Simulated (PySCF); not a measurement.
## Spinor energies of Rf⁸⁰⁺ (rutherfordium, charge +80)

Start: [Ar] 3d6; 3d3/2 filled at m_j = -3/2, -1/2, +1/2, +3/2; 3d5/2 filled at m_j = +3/2, +5/2. Calculated with PySCF 2.14 in an even-tempered Gaussian basis (14 s from 33 bohr⁻², ratio 2.8; 13 p from 43 bohr⁻², ratio 2.8; 8 d from 43 bohr⁻², ratio 2.8; 3 f from 140 bohr⁻², ratio 3): generalised Hartree-Fock with the X2C-1e Hamiltonian and a Gaussian nucleus; one run each with spin-orbit coupling (SO) switched off, then screened by Boettger's factors.

```json
{"spinor shell": "1s1/2", "electrons": "2", "ε, spin-free (eV)": "-164557.1", "ε, screened SO (eV)": "-164370.9", "weight of nominal j (screened SO)": "1.000", "rms radius, screened SO (bohr)": "0.0125"}
{"spinor shell": "2s1/2", "electrons": "2", "ε, spin-free (eV)": "-37665.0", "ε, screened SO (eV)": "-37600.1", "weight of nominal j (screened SO)": "1.000", "rms radius, screened SO (bohr)": "0.0506"}
{"spinor shell": "2p1/2", "electrons": "2", "ε, spin-free (eV)": "-31166.2", "ε, screened SO (eV)": "-36663.7", "weight of nominal j (screened SO)": "1.000", "rms radius, screened SO (bohr)": "0.0418"}
{"spinor shell": "2p3/2", "electrons": "4", "ε, spin-free (eV)": "-31166.2", "ε, screened SO (eV)": "-29404.6", "weight of nominal j (screened SO)": "1.000", "rms radius, screened SO (bohr)": "0.0528"}
{"spinor shell": "3s1/2", "electrons": "2", "ε, spin-free (eV)": "-14155.7", "ε, screened SO (eV)": "-14135.8", "weight of nominal j (screened SO)": "1.000", "rms radius, screened SO (bohr)": "0.127"}
{"spinor shell": "3p1/2", "electrons": "2", "ε, spin-free (eV)": "-12323.5", "ε, screened SO (eV)": "-13754.8", "weight of nominal j (screened SO)": "1.000", "rms radius, screened SO (bohr)": "0.119"}
{"spinor shell": "3p3/2", "electrons": "4", "ε, spin-free (eV)": "-12323.5", "ε, screened SO (eV)": "-11844.4", "weight of nominal j (screened SO)": "1.000", "rms radius, screened SO (bohr)": "0.140"}
{"spinor shell": "3d3/2", "electrons": "4", "ε, spin-free (eV)": "-11150.1", "ε, screened SO (eV)": "-11347.9", "weight of nominal j (screened SO)": "0.999", "rms radius, screened SO (bohr)": "0.118"}
{"spinor shell": "3d5/2", "electrons": "2", "ε, spin-free (eV)": "-11150.1", "ε, screened SO (eV)": "-10989.7", "weight of nominal j (screened SO)": "0.999", "rms radius, screened SO (bohr)": "0.123"}
```

```
   quantity     spin-free   screened SO
E (hartree)  -31095.26964  -31311.27774
        M_J             4             4
       ⟨J²⟩        20.000        20.001
       ⟨L²⟩         6.000        14.271
       ⟨S²⟩         6.000         2.815
```

Each row is a mean over spinors that exchange with the open shell spreads, by up to 56.295 eV (3p3/2).

Breit and QED terms are absent; they matter most for the inner s and p1/2 levels.

Densities and radii are taken from the X2C orbitals without a picture-change correction, which distorts them close to the nucleus.

Without spin-orbit coupling the j labels of p, d and f shells carry no meaning; the spin-free column gives the mean over the occupied spinors of each nl shell.

Of two timed runs behind this, the shorter needed 7.5 s of wall time and the longer 17 s, on one thread of Arm Neoverse N1. The hosts were shared with other jobs. Work shared with other runs, such as the integrals, isn't counted.
